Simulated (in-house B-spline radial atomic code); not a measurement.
**Ionising Am with different functionals**

Computed with a B-spline radial code for spherical atoms: four-component Dirac-Coulomb Hamiltonian, Fermi nucleus of rms radius 5.9048 fm, spin-restricted, spherical fractional occupations for the functionals. The ionisation energy is the difference of two self-consistent energies, [Rn] 5f7 7s2 → [Rn] 5f7 7s1, without Breit or QED terms; ε is the level of the shell that loses the electron (mean over j).

Hybrids are left out here: with spherical fractional occupations of an open shell their exact exchange keeps a self-interaction that integer-occupation calculations don't have.

```json
{"method": "LDA VWN5", "rung": "LDA", "ΔSCF (eV)": "6.65", "-ε(7s) (eV)": "4.07"}
{"method": "relativistic LDA", "rung": "LDA", "ΔSCF (eV)": "6.62", "-ε(7s) (eV)": "4.05"}
{"method": "LDA PW92", "rung": "LDA", "ΔSCF (eV)": "6.65", "-ε(7s) (eV)": "4.08"}
{"method": "LDA exchange-only", "rung": "LDA", "ΔSCF (eV)": "5.77", "-ε(7s) (eV)": "3.24"}
{"method": "PBE", "rung": "GGA", "ΔSCF (eV)": "6.40", "-ε(7s) (eV)": "3.89"}
{"method": "PBEsol", "rung": "GGA", "ΔSCF (eV)": "6.43", "-ε(7s) (eV)": "3.92"}
{"method": "BLYP", "rung": "GGA", "ΔSCF (eV)": "6.37", "-ε(7s) (eV)": "3.79"}
{"method": "RPBE", "rung": "GGA", "ΔSCF (eV)": "6.28", "-ε(7s) (eV)": "3.81"}
{"method": "PW91", "rung": "GGA", "ΔSCF (eV)": "6.44", "-ε(7s) (eV)": "3.93"}
{"method": "BP86", "rung": "GGA", "ΔSCF (eV)": "6.59", "-ε(7s) (eV)": "4.05"}
{"method": "AM05", "rung": "GGA", "ΔSCF (eV)": "6.37", "-ε(7s) (eV)": "3.85"}
{"method": "OLYP", "rung": "GGA", "ΔSCF (eV)": "6.00", "-ε(7s) (eV)": "3.52"}
```

Problem. How do they compare with the NIST value?

Solution. NIST lists 5.974 eV (measured, ground level to ground level). Errors run from -0.20 to +0.67 eV; OLYP is closest (+0.03 eV), but part of that can be cancellation, since the calculations leave out Breit-QED terms, spin polarisation, the choice among j levels, multiplet and fine-structure energies.

Timing: 12 timed runs behind this took 3.6 to 4.1 s of wall time each (median 3.7 s), on one thread (processor not recorded).
